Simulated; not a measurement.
Consider the redistribution: `[NH2][Al]([F])[SiH3]` + `F[SiH2]C(F)[SiH3]` → `FC([SiH3])[SiH2][SiH3]` + `[NH2][Al]([F])[F]`.

Program: an electronic-structure code. Geometries: PBE0-D4/def2-TZVP. ΔE: electronic, gas phase. CCSD(T)/CBS adds triple-zeta CCSD(T) − MP2 to the extrapolated MP2 energy (def2 sets, frozen cores). DFT in def2-TZVPP. One conformer a species, not always the lowest.

| level | ΔE (kJ/mol) |
| --- | --- |
| ωB97M-V | -40.1 |
| MP2/CBS(def2) | -46.7 |

(1) What does CCSD(T)/CBS give? (Estimate.)

Largest T1 diagnostic among the species: 0.013.

Results:

(1) The calculation gave: -43.1 kJ/mol. The listed levels differ from it by 3.0, -3.6 kJ/mol.

In def2-TZVPP, CCSD(T) changes the Hartree–Fock value by −13.0 kJ/mol (the triples alone add −1.3 kJ/mol) and MP2 changes it by −16.5 kJ/mol. The D4 term adds −7.5 kJ/mol with B3LYP and −4.2 kJ/mol with PBE0; it sums over pairs of atoms, weighted by their polarisabilities, and B3LYP, whose exchange is more repulsive, gets the larger term.

B3LYP here is the variant with VWN-RPA as its local correlation; programs differ in this.

CCSD(T)/CBS has its own doubt, a few kJ/mol and more with outer-core shells, so smaller differences from it don't rank the levels.

Wall-clock times of runs on species here (6 to 14 atoms): PBE0-D4/def2-TZVPP single point (4 runs), 1.1 to 3.3 s each on 2 to 4 threads, plus one NVIDIA H100 GPU for one of the runs; PBE0-D4/def2-TZVP vibrational analysis (2 runs), 30 s to 2.1 min each on 2 to 4 threads. They ran on various AMD EPYC and Arm Neoverse processors. The hosts and some GPUs were shared, and the program was a development build.
